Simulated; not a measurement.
`N[C](=O)[SnH3]` and `NC(=O)S` differ in one atom or group.

PBE0-D4/def2-TZVP geometries, multiplicity 1. Each molecule was computed in one conformer, which needn't be the lowest.

Elements past krypton have def2 core potentials.

| property | `N[C](=O)[SnH3]` |
| --- | --- |
| size of the dipole moment (PBE/def2-TZVPP) / D | 3.22 |
| HOMO energy (PBE/def2-TZVPP) / eV | -5.56 |
| size of the dipole moment (ωB97M-V/def2-TZVPP) / D | 3.41 |
| LUMO energy (ωB97M-V/def2-TZVPP) / eV | 1.46 |
| LUMO energy (PBE0/def2-TZVPP) / eV | -0.10 |
| HOMO–LUMO gap (ωB97M-V/def2-TZVPP) / eV | 10.57 |

Q: What does the change do to each property? (Estimate.)

A: Computed: 
```
                                          property  `NC(=O)S`  shift
    size of the dipole moment (PBE/def2-TZVPP) / D       4.19   0.97
                 HOMO energy (PBE/def2-TZVPP) / eV      -6.41  -0.85
size of the dipole moment (ωB97M-V/def2-TZVPP) / D       4.31   0.90
             LUMO energy (ωB97M-V/def2-TZVPP) / eV       1.68   0.22
                LUMO energy (PBE0/def2-TZVPP) / eV      -0.07   0.03
           HOMO–LUMO gap (ωB97M-V/def2-TZVPP) / eV      11.65   1.08
```

Dipoles are sizes alone; their direction can turn.

Positive LUMOs are unbound, so they and the gaps depend on the basis.

Wall times of runs on species here (7 to 9 atoms): PBE0-D4/def2-TZVPP single point (2 runs), 2.1 to 2.6 s each on 2 to 4 threads; PBE0-D4/def2-TZVP vibrational analysis, 62 s on 2 threads. They ran on Arm Neoverse V1 or Arm Neoverse V2. The hosts were shared with other jobs. The program was a development build.
